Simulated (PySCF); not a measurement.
## Electric field gradients of `C#CC[AsH2]`, C3H5As

Atom-mapped SMILES (the numbers label the heavy atoms): `[CH:1]#[C:2][CH2:3][AsH2:4]` (H(Xn): hydrogen on atom n).

Level of theory for the field gradients with picture change: PBE0/pcJ-1 (dyall-v2z on As), two-component X2C with spin–orbit coupling (screened-nuclear two-electron part), no solvent, finite nuclei, structure from PBE0-D3(BJ)/def2-SVP (PySCF integrals, density fitting).

Quadrupole moments (barn): 75As 0.314.

(1) Give Vzz, the asymmetry η and eQq/h.

(2) Where would the pure NQR of 75As at As4 lie?

(3) What do the heavy atoms' gradients become without picture change, and without relativity?

## Answers

(1) 
| nucleus | atoms | Vzz (au) | η | eQq/h (MHz) |
| --- | --- | --- | --- | --- |
| 75As | As4 | -2.670 | 0.34 | -197.0 |

(2) I = 3/2: ν = ½|eQq/h|(1 + η²/3)^½ = 100 MHz, an estimate for the free molecule; solids mostly lie some per cent lower.

(3) 
| atoms | with picture change | without | non-relativistic |
| --- | --- | --- | --- |
| As4 | -2.670 | -2.748 | -2.638 |

Vzz in au. Without picture change the untransformed operator acts on decoupled orbitals, whose amplitude near the nucleus is too large.

Cost: of two timed runs behind this (PBE0/pcJ-1 As:dyall-v2z NMR shielding; inputs of 9 atoms), the shorter took 24 s of wall time and the longer 78 s, on one thread of Intel Xeon Platinum 8488C. The hosts were shared with other jobs, which can slow a run.
